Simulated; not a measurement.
Isolated molecules relaxed with PBE0-D4/def2-TZVP; ΔE leaves out vibrations. CBS: MP2 limit from def2 TZ/QZ plus the TZ coupled-cluster correction, frozen cores. Each species was taken in one conformer, which may not be the lowest. Close contacts that the SMILES don't draw, and that count in the energies: S···B 2.11 Å in `BCS[SiH](F)Cl`.

Consider the redistribution: `BCS[SiH](F)Cl` + `NC(=O)[SiH2]F` → `NC(=O)[SiH](F)Cl` + `BCS[SiH2]F`.

```json
{"species": "`BCS[SiH](F)Cl`", "CCSD(T)/CBS(def2) energy (Eh)": "-1312.41493"}
{"species": "`NC(=O)[SiH2]F`", "CCSD(T)/CBS(def2) energy (Eh)": "-559.27172"}
{"species": "`NC(=O)[SiH](F)Cl`", "CCSD(T)/CBS(def2) energy (Eh)": "-1018.50883"}
{"species": "`BCS[SiH2]F`", "CCSD(T)/CBS(def2) energy (Eh)": "-853.16736"}
```

Q: Work out ΔE.

A: ΔE = (-1018.50883) + (-853.16736) − (-1312.41493) − (-559.27172) = 0.01046 Eh = +27.5 kJ/mol.

Largest T1 diagnostic among the species: 0.015.

From PBE to PBE0 (25 % exact exchange), in def2-TZVPP and without D4, ΔE moves by −5.3 kJ/mol. In def2-TZVPP, CCSD(T) changes the Hartree–Fock value by +45.2 kJ/mol (the triples alone add +8.4 kJ/mol) and MP2 changes it by +52.7 kJ/mol.

Wall-clock times of runs on species here (9 to 11 atoms): PBE0-D4/def2-TZVPP single point (4 runs), 2.9 to 6 s each; CCSD(T)/def2-TZVPP single point (4 runs), 3 to 6.4 min each. They ran on 2 to 4 threads of Arm Neoverse V1 or Arm Neoverse V2. The hosts were shared, so the times are rough. The program was a development build.
